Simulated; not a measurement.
The numbers below are computed, except where a source is named.
Task: The table gives one normalised radial function P(r) = r R(r) of Cm2+ in [Rn] 5f8 (r in bohr). Code: a radial shooting solver on a logarithmic mesh with Libxc functionals. Model: scalar-relativistic Kohn-Sham, LDA (Slater exchange, VWN5 correlation), spin-polarised, spherical densities, finite nucleus; open shells are filled with parallel spins first (spin-orbit coupling, left out, can overturn this in heavy ions); Fermi nuclear charge, rms radius 5.8153 fm; hard spherical wall at 4 bohr.

r	P
0.001626	0.0000
0.002151	0.0001
0.002869	0.0002
0.003796	0.0004
0.005063	0.0008
0.0067	0.0016
0.008936	0.0034
0.01182	0.0067
0.01577	0.0134
0.02086	0.0254
0.02783	0.0464
0.03682	0.0778
0.04911	0.1201
0.06498	0.1594
0.08667	0.1694
0.1147	0.1133
0.1529	-0.0261
0.2024	-0.1835
0.2699	-0.2329
0.3571	-0.0751
0.4763	0.2142
0.6302	0.3702
0.8405	0.2056
1.112	-0.1992
1.483	-0.6113
1.963	-0.7991
2.618	-0.6831
3.464	-0.2852

Which n and l does it have? It may be an empty orbital.

Result: n = 6, l = 2: the number of nodes gives n - l - 1 = 3, the rise at small r (about r^(l+1), flatter next to the nucleus through relativity) gives l, and the extent must fit the shell. The curve is that of 6d up; the table hardly tells the two spins apart. 6d up (empty): eigenvalue -10.143 eV, 3 radial nodes at r = 0.146, 0.386, 0.979 bohr, <r> = 2.15 bohr, 90 % of the charge inside 2.97 bohr.

Run time: the calculation behind this took 0.35 s (wall time) on one thread (processor not recorded).
